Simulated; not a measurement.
Program: an electronic-structure code.

Input:

```yaml
crystal:
  periodic: [false, false, false]
  atoms:
    - { symbol: Li, position_ang: [-1.588896, -0.278074, -2.795994] }
    - { symbol: C, position_ang: [0.542457, -1.257398, 0.375091] }
    - { symbol: C, position_ang: [-0.146322, -0.02548, -0.259031] }
    - { symbol: C, position_ang: [-0.065902, 1.340803, 0.462712] }
    - { symbol: O, position_ang: [-0.783447, -0.136809, -1.380823] }
    - { symbol: H, position_ang: [0.432686, -2.153402, -0.269405] }
    - { symbol: H, position_ang: [1.620564, -1.029157, 0.535524] }
    - { symbol: H, position_ang: [0.087873, -1.4494, 1.374188] }
    - { symbol: H, position_ang: [-0.625951, 2.120741, -0.092616] }
    - { symbol: H, position_ang: [-0.477225, 1.232693, 1.492055] }
    - { symbol: H, position_ang: [1.004363, 1.635482, 0.558399] }
total_charge: 1
magnetization:
  spin_polarized: true
basis:
  gaussian: { orbitals: STO-3G }
hamiltonian:
  xc: revpbe
md:
  timestep: 0.5
  n_steps: 25
  ensemble: nve
  temperature: 500.0
  initial_velocities: maxwell_boltzmann
  seed: 736215
  masses: [{ species: Li, mass: 0.0 }]
```

Launched with:

```bash
$ dft run input.yaml --threads 1 --pin off --max-ram 2048MiB --backend cpu --events-out ev --progress --plain --runs-dir out
```

Task: Does this input run?

Result: The program refused the input.

```
Error: invalid value for `md.masses[].mass`: must be finite and > 0; got 0 u
```

The revPBE/STO-3G dynamics run behind this (11 atoms in its input) lasted 0.02 s of wall time on one thread of Arm Neoverse V2. The host was shared with other jobs. The program was a development build.
